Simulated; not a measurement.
Calculated with an electronic-structure code (gas phase, PBE0-D4/def2-TZVP geometries, no zero-point term in ΔE). CBS: MP2 limit from def2 TZ/QZ plus the TZ coupled-cluster correction, frozen cores. This one scheme is used for every species. DFT in def2-TZVPP. HSE06 is defined as in plane-wave codes. def2 core potentials past Kr. For I outer-core shells are correlated without core-valence functions, which leaves a few kJ/mol of doubt a bond.

Consider the hydrogenolysis of the Si–C bond: `C[Si](Cl)(Cl)I` + H₂ → `Cl[SiH](Cl)I` + CH₄.

| level | ΔE (kcal/mol) |
| --- | --- |
| HSE06 | -3.6 |
| HF/def2-QZVPP | -8.2 |

Task: What does CCSD(T)/CBS give? (An estimate is asked.)

Result: The calculation gave: -1.8 kcal/mol. The listed levels differ from it by -1.8, -6.4 kcal/mol.

Largest T1 diagnostic among the species: 0.009.

Leaving LDA and LC-ωPBE aside and taking each functional with its dispersion term where it has one, the values, not all of them listed here, spread over 3.5 kcal/mol, from B2PLYP to revPBE-D4. LDA lies +2.2 kcal/mol from PBE without D4. At CCSD(T), def2-SVP lies −3.1 kcal/mol from the extrapolated value and def2-TZVPP −0.5 kcal/mol. In def2-TZVPP, CCSD(T) changes the Hartree–Fock value by +5.8 kcal/mol (the triples alone add +1.1 kcal/mol) and MP2 changes it by +7.5 kcal/mol.

CCSD(T)/CBS has its own doubt, a few kJ/mol and more with outer-core shells, so smaller differences from it don't rank the levels.

Wall-clock times of runs on species here (2 to 8 atoms): revPBE-D4/def2-TZVPP single point (4 runs), 0.1 to 2.5 s each; PBE0-D4/def2-TZVPP single point (4 runs), 0.05 to 4.3 s each; PBE0-D4/def2-TZVP relaxation (4 runs), 0.15 to 30 s each; PBE0-D4/def2-TZVP vibrational analysis (4 runs), 0.15 to 96 s each. They ran on 2 to 4 threads of Intel Xeon Platinum 8581C (where recorded). Some hosts were shared, so the times are rough. The program was a development build.
